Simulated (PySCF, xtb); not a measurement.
bromotrifluoromethane (CBrF3), SMILES BrC(F)(F)F.

Harmonic wavenumbers (cm⁻¹) from GFN2-xTB (xtb) at its own minimum, in rising order: 269, 269, 292, 479, 479, 655, 990, 1120, 1120.

Problem. What does PySCF with B3LYP-D3(BJ)/def2-SVP give at its own minimum? (An estimate is asked for; the answer gives what the named calculation found.)

Solution. 303, 303, 340, 552, 553, 765, 1094, 1253, 1253. Paired by order, the mean absolute difference is 83 cm⁻¹ and the zero-point energies are 8.1 and 9.2 kcal/mol.
